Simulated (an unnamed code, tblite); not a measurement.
Two members of one family ((ring)Co(CO)2), computed with the unnamed code in the gas phase. The two geometries come from different levels. Binding counts from free atoms in the multiplicity of their measured ground term, without zero-point energy. Singlets are spin-restricted. Names give formal oxidation states. A dash marks a value that wasn't run or was left out as unsound. The structures are stationary points that may keep the symmetry of their start. Remarks come from the PBE and PBE0 runs and from stability tests at other levels; not every state was tested.

First: CoCp(CO)2 (singlet, charge 0, PBE-D4/def2-SVP geometry).

Cartesian coordinates in Å:
```
Co 0.417 -0.163 -0.550
C 0.411 0.468 1.415
C -0.262 -0.812 1.345
C -1.357 -0.660 0.459
C -1.387 0.725 0.007
C -0.319 1.429 0.630
H 1.313 0.679 2.003
H 0.046 -1.731 1.857
H -2.060 -1.443 0.153
H -2.120 1.147 -0.690
H -0.073 2.490 0.508
C 2.124 -0.311 -0.750
O 3.279 -0.407 -0.878
C 0.101 -0.569 -2.198
O -0.113 -0.841 -3.311
```

| level | HOMO (eV) | LUMO (eV) | gap (eV) | vertical IE (eV) | binding per atom (eV) |
| --- | --- | --- | --- | --- | --- |
| PBE-D4/def2-SVP | -4.95 | -2.39 | 2.56 | – | 5.50 |
| PBE-D4/def2-TZVP | -5.13 | -2.55 | 2.58 | 7.79 | 5.38 |
| r2SCAN-D4/def2-TZVP | -5.26 | -2.39 | 2.88 | 7.75 | 5.16 |
| PBE0-D4/def2-SVP | -6.05 | -0.95 | 5.11 | – | 5.19 |
| PBE0-D4/def2-TZVP | -6.17 | -1.08 | 5.09 | 7.65 | 5.11 |

Metal–donor distances: 7 × C 1.73 to 2.12 Å. The relaxed triplet lies at 0.66 eV (PBE0-D4/def2-TZVP) to 1.32 eV (PBE-D4/def2-TZVP) from the singlet.

Second: Co(C5H4Br)(CO)2 (singlet, charge 0, r2SCAN-D4/def2-SVP geometry).

| atom | x (Å) | y (Å) | z (Å) |
| --- | --- | --- | --- |
| Co1 | -0.364 | 0.615 | 0.037 |
| C2 | -0.259 | -1.338 | -0.613 |
| Br3 | -1.534 | -2.306 | -1.597 |
| C4 | 0.837 | -0.612 | -1.186 |
| C5 | 1.576 | -0.096 | -0.093 |
| C6 | 0.961 | -0.542 | 1.141 |
| C7 | -0.169 | -1.331 | 0.822 |
| H8 | 1.034 | -0.483 | -2.249 |
| H9 | 2.464 | 0.534 | -0.164 |
| H10 | 1.309 | -0.301 | 2.146 |
| H11 | -0.853 | -1.828 | 1.508 |
| C12 | -1.942 | 0.992 | -0.553 |
| O13 | -2.997 | 1.231 | -0.952 |
| C14 | -0.114 | 2.201 | 0.666 |
| O15 | 0.052 | 3.264 | 1.085 |

Problem. What does the change do? Estimate second minus first.

Solution. 
| level | Δ HOMO (eV) | Δ LUMO (eV) | Δ gap (eV) | Δ vertical IE (eV) | Δ binding per atom (eV) |
| --- | --- | --- | --- | --- | --- |
| PBE-D4/def2-SVP | -0.13 | -0.16 | -0.02 | – | -0.08 |
| PBE-D4/def2-TZVP | -0.14 | -0.17 | -0.02 | 0.07 | -0.08 |
| r2SCAN-D4/def2-TZVP | -0.16 | -0.18 | -0.02 | 0.08 | -0.09 |
| PBE0-D4/def2-SVP | -0.18 | -0.19 | -0.01 | – | -0.09 |
| PBE0-D4/def2-TZVP | -0.19 | -0.19 | -0.01 | 0.08 | -0.09 |

Metal–donor distances: 7 × C 1.72 to 2.11 Å. The relaxed triplet lies at 0.52 eV (HSE06-D4/def2-TZVP) to 1.78 eV (LDA (SPW92)/def2-TZVP) from the singlet. Remarks: restricted SCF unstable in HF.

Cost: 53 timed runs behind this (inputs of 15 atoms) needed up to 73 s of wall time each (median 8 s), on 1 to 4 threads of AMD EPYC 7R13 or Arm Neoverse V2, plus one NVIDIA H100 GPU for 21 of the runs. Among them: PBE-D4/def2-SVP single point in the unnamed code (3 runs), 3.2 to 6.5 s each on 2 to 4 threads; PBE-D4/def2-TZVP single point in the unnamed code (6 runs), 4.6 to 15 s each on 2 to 4 threads, plus one NVIDIA H100 GPU for 3 of the runs; PBE0-D4/def2-SVP single point in the unnamed code (3 runs), 4.9 to 11 s each on 2 to 4 threads; r2SCAN-D4/def2-SVP relaxation in the unnamed code, 14 s on one NVIDIA H100 GPU, with 2 threads; PBE-D4/def2-SVP relaxation in the unnamed code, 15 s on 4 threads; PBE0-D4/def2-TZVP single point in the unnamed code (6 runs), 3.3 to 55 s each on 2 to 4 threads, plus one NVIDIA H100 GPU for 3 of the runs. Each time covers all that its run computed. The hosts and some GPUs were shared, so the times are rough. The unnamed code was a development build.
